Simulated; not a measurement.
A set of 12 reactions (redistribution), with CCSD(T)/CBS values in kJ/mol:

| reaction | ΔE |
| --- | --- |
| `[SiH3][Se]BCl` + `N[SiH2]C[SiH2]N` → `N[SiH2]CBCl` + `N[SiH2][Se][SiH3]` | -15.9 |
| `[CH3][Sb]([CH3])[SH]` + `NB1C[SiH2]1` → `[CH3][Sb]([NH2])[SH]` + `CB1C[SiH2]1` | 111.1 |
| `[SiH3][N]([SiH3])[Zn][N]([SiH3])[SiH3]` + `C[SiH]` → `[CH3][Zn][N]([SiH3])[SiH3]` + `[SiH]N([SiH3])[SiH3]` | -72.4 |
| `C[N](C)[SnH2][OH]` + `[OH][Ge][Cl]` → `[OH][SnH2][OH]` + `C[N](C)[Ge][Cl]` | -24.4 |
| `C[Se][AlH][F]` + `N=CNBCl` → `N=C[NH][AlH][F]` + `C[Se]BCl` | 51.1 |
| `CCB(C)O` + `[SiH3]CBS` → `CB(O)[SiH3]` + `CCCBS` | 79.8 |
| `O[Si]([SiH3])(Cl)Cl` + `N[SiH2][SiH](O)F` → `N[SiH2][SiH](F)[SiH3]` + `O[Si](O)(Cl)Cl` | 1.2 |
| `O[Si]([SiH3])(Cl)Cl` + `BC(O)OC` → `O[Si](O)(Cl)Cl` + `BC([SiH3])OC` | -159.8 |
| `CO[SiH](N)[SiH3]` + `C[SiH2][GeH3]` → `N[SiH2][SiH3]` + `CO[SiH](C)[GeH3]` | 16.8 |
| `[AlH2][CH2][SiH2][SeH]` + `OB(F)[SiH3]` → `F[B]([AlH2])[SiH3]` + `OC[SiH2][SeH]` | 362.2 |
| `O[SiH](O)[AlH2]` + `FB(S)Cl` → `O[SiH](F)[AlH2]` + `OB(S)Cl` | -49.6 |
| `[BH2][AlH][CH2][SiH3]` + `FC([SiH3])[TeH]` → `[SiH3][CH2][AlH][TeH]` + `BC(F)[SiH3]` | -209.6 |

Gas-phase electronic energies from the program, PBE0-D4/def2-TZVP geometries. CCSD(T)/CBS is the MP2 limit (def2-TZVPP, def2-QZVPP) plus CCSD(T) − MP2 in def2-TZVPP, frozen cores. This one scheme is used for every species. Functionals use def2-TZVPP. B3LYP here is the variant with VWN-RPA as its local correlation; programs differ in this. def2 core potentials past Kr. For Ge, Sb, Se, Sn, Te outer-core shells are correlated without core-valence functions, which leaves a few kJ/mol of doubt a bond. Scalar relativity is left out up to krypton. Each species was taken in one conformer, which may not be the lowest. Close contacts that the SMILES don't draw, and that count in the energies: O···B 1.65 Å in `BC(O)OC`; Se···Al 2.70 Å in `[AlH2][CH2][SiH2][SeH]`.

(1) Give the mean, mean absolute and largest difference (level minus CCSD(T)/CBS, kJ/mol) for: PBE-D4, r2SCAN-D4, ωB97M-V, PBE, B3LYP, MP2/def2-TZVPP, SCS-MP2/def2-TZVPP, CCSD/def2-TZVPP, CCSD(T)/def2-TZVPP, HF/def2-QZVPP, MP2/def2-QZVPP, SCS-MP2/def2-QZVPP, HF/CBS(def2), CCSD/CBS(def2). (An estimate is asked.)

The largest T1 diagnostic in the set is 0.015, for `F[B]([AlH2])[SiH3]` (customary mark 0.02).

CCSD(T)/CBS is a level of theory with its own doubt, and the functionals carry their triple-zeta basis error, so these figures describe this set and don't rank the functionals.

Answers

(1) Computed: 
| level | mean | mean absolute | largest |
| --- | --- | --- | --- |
| PBE-D4 | 0.2 | 6.3 | 27.9 |
| r2SCAN-D4 | -0.3 | 4.1 | -10.8 |
| ωB97M-V | 0.5 | 3.4 | -8.2 |
| PBE | -0.2 | 6.7 | 30.2 |
| B3LYP | -1.2 | 4.4 | -21.5 |
| MP2/def2-TZVPP | 0.8 | 5.0 | 18.7 |
| SCS-MP2/def2-TZVPP | 0.6 | 1.7 | 3.2 |
| CCSD/def2-TZVPP | 0.6 | 1.9 | 5.7 |
| CCSD(T)/def2-TZVPP | 0.9 | 1.7 | 4.8 |
| HF/def2-QZVPP | -2.1 | 10.7 | -26.8 |
| MP2/def2-QZVPP | 0.1 | 4.8 | 19.1 |
| SCS-MP2/def2-QZVPP | 0.0 | 1.7 | -4.1 |
| HF/CBS(def2) | -2.2 | 10.8 | -26.8 |
| CCSD/CBS(def2) | -0.3 | 2.2 | -4.8 |

Wall-clock times of runs on species here (4 to 19 atoms): PBE-D4/def2-TZVPP single point (46 runs), 1.1 to 8.5 s each on 2 to 8 threads, plus one NVIDIA H100 GPU for 5 of the runs; r2SCAN-D4/def2-TZVPP single point (46 runs), 1.6 to 13 s each on 2 to 8 threads, plus one NVIDIA H100 GPU for 5 of the runs; wB97M-V/def2-TZVPP single point (46 runs), 3.3 to 29 s each on 2 to 8 threads, plus one NVIDIA H100 GPU for 5 of the runs; MP2/def2-QZVPP single point (40 runs), 3.3 to 67 s each on 2 to 8 threads, plus one NVIDIA H100 GPU for 3 of the runs; PBE0-D4/def2-TZVP relaxation (46 runs), 9 s to 2.7 min each on 2 to 8 threads, plus one NVIDIA H100 GPU for 6 of the runs; PBE0-D4/def2-TZVP vibrational analysis (31 runs), 24 s to 8.3 min each on 2 to 8 threads, plus one NVIDIA H100 GPU for 2 of the runs. They ran on various AMD EPYC, Arm Neoverse and Intel Xeon processors (where recorded). Some hosts and some GPUs were shared with other jobs. The program was a development build.
